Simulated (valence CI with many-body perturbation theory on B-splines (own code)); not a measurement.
# From CI to CI+MBPT in Db C

Calculated by configuration interaction combined with many-body perturbation theory (CI+MBPT): four valence electrons over a frozen Dirac-Fock core [He], a basis of 11 s, 11 p, 9 d, 7 f, 5 g, 2 h, 1 i functions for each j, with the one-electron correlation potential Σ1, the two-electron term Σ2, the three-electron term Σ3, Breit, model QED; selected CI, second order for the rest (own B-spline code, finite nucleus).

No measured spectrum was set against this ion. As an estimate, large intervals hold to a few tenths of a per cent, small ones and those within an open d or f shell to about a per cent. Among the levels kept, up to 270 cm⁻¹ of a level comes from second order outside the variational space, and about a tenth of that is noise between levels of different J, which matters for small intervals.

Each rung adds one term. CI alone is the Dirac-Coulomb CI over the frozen core; QED comes last and gives the full result, which names the levels. Energies are above (2s^2 2p1/2^2) J=0 on the same rung, in eV.

Levels are named by their leading jj configuration (3d3/2^4 stands for four electrons in 3d with j = 3/2), which in mixed levels can hold well under half, so a name can repeat and another be missing. Letters in brackets count levels of one name in rising energy.

| Level | CI alone | + Σ1 | + Σ2 | + Σ3 | + Breit | Full |
| --- | --- | --- | --- | --- | --- | --- |
| (2s^2 2p1/2 2p3/2) J=1 | 7965 | 7966 | 7966 | 7965 | 7860 | 7859 |
| (2s^2 2p1/2 2p3/2) J=2 | 8001 | 8002 | 8002 | 8002 | 7872 | 7871 |
| (2s 2p1/2^2 2p3/2) J=2 | 8516 | 8516 | 8515 | 8515 | 8465 | 8400 |
| (2s 2p1/2^2 2p3/2) J=1 | 8651 | 8651 | 8650 | 8650 | 8614 | 8549 |
| (2s^2 2p3/2^2) J=2 | 16032 | 16033 | 16033 | 16033 | 15824 | 15822 |
| (2s^2 2p3/2^2) J=0 | 16113 | 16114 | 16114 | 16114 | 15933 | 15930 |
| (2s 2p1/2 2p3/2^2) J=2 [a] | 16442 | 16443 | 16443 | 16442 | 16299 | 16233 |
| (2s 2p1/2 2p3/2^2) J=3 | 16526 | 16527 | 16527 | 16526 | 16340 | 16274 |
| (2s 2p1/2 2p3/2^2) J=0 | 16594 | 16594 | 16594 | 16594 | 16475 | 16409 |
| (2s 2p1/2 2p3/2^2) J=2 [b] | 16670 | 16671 | 16671 | 16670 | 16510 | 16444 |
| (2s 2p1/2 2p3/2^2) J=1 [a] | 16650 | 16650 | 16650 | 16649 | 16510 | 16444 |
| (2s 2p1/2 2p3/2^2) J=1 [b] | 16657 | 16658 | 16658 | 16657 | 16517 | 16452 |
| (2p1/2^2 2p3/2^2) J=2 | 17225 | 17225 | 17224 | 17223 | 17146 | 17017 |
| (2p1/2^2 2p3/2^2) J=0 | 17307 | 17307 | 17306 | 17305 | 17256 | 17126 |
| (2s 2p3/2^3) J=2 | 24608 | 24609 | 24609 | 24608 | 24371 | 24304 |
| (2s 2p3/2^3) J=1 | 24743 | 24744 | 24744 | 24743 | 24519 | 24452 |
| (2p1/2 2p3/2^3) J=1 | 25233 | 25234 | 25233 | 25233 | 25069 | 24938 |
| (2p1/2 2p3/2^3) J=2 | 25270 | 25270 | 25270 | 25269 | 25081 | 24950 |
| (2s^2 2p1/2 3s) J=0 | 25375 | 25376 | 25376 | 25376 | 25244 | 25252 |
| (2s^2 2p1/2 3s) J=1 | 25384 | 25384 | 25385 | 25384 | 25246 | 25254 |
| (2s^2 2p1/2 3p1/2) J=1 | 25530 | 25530 | 25531 | 25530 | 25410 | 25398 |
| (2s^2 2p1/2 3p1/2) J=0 | 25619 | 25620 | 25620 | 25620 | 25512 | 25500 |
| (2s 2p1/2^2 3s) J=1 | 25880 | 25881 | 25880 | 25880 | 25820 | 25764 |
| (2s 2p1/2^2 3s) J=0 | 25950 | 25950 | 25950 | 25949 | 25896 | 25839 |
| (2s 2p1/2^2 3p1/2) J=1 | 26047 | 26047 | 26047 | 26046 | 26005 | 25929 |
| (2s 2p1/2^2 3p1/2) J=0 | 26042 | 26042 | 26042 | 26042 | 26011 | 25935 |
| (2s^2 2p1/2 3p3/2) J=2 | 27921 | 27922 | 27922 | 27922 | 27774 | 27764 |
| (2s^2 2p1/2 3p3/2) J=1 | 27917 | 27917 | 27918 | 27917 | 27777 | 27766 |
| (2s^2 2p1/2 3d3/2) J=2 | 28023 | 28024 | 28024 | 28024 | 27878 | 27864 |
| (2s^2 2p1/2 3d3/2) J=1 | 28055 | 28056 | 28056 | 28056 | 27906 | 27892 |
| (2s 2p1/2^2 3p3/2) J=2 | 28419 | 28419 | 28419 | 28419 | 28349 | 28276 |

(1) How does the ionisation energy move along the ladder, and which term matters most?

## Answers

(1) CI alone 43947, + Σ1 43948, + Σ2 43948, + Σ3 43948, + Breit 43792, + QED 43778 eV. The largest step is Breit, -156 eV. NIST lists 43800 ± 500 eV (theoretical).

Timing: the run behind this took 2.7 min on one thread of Arm Neoverse V2. The host was shared with other jobs.
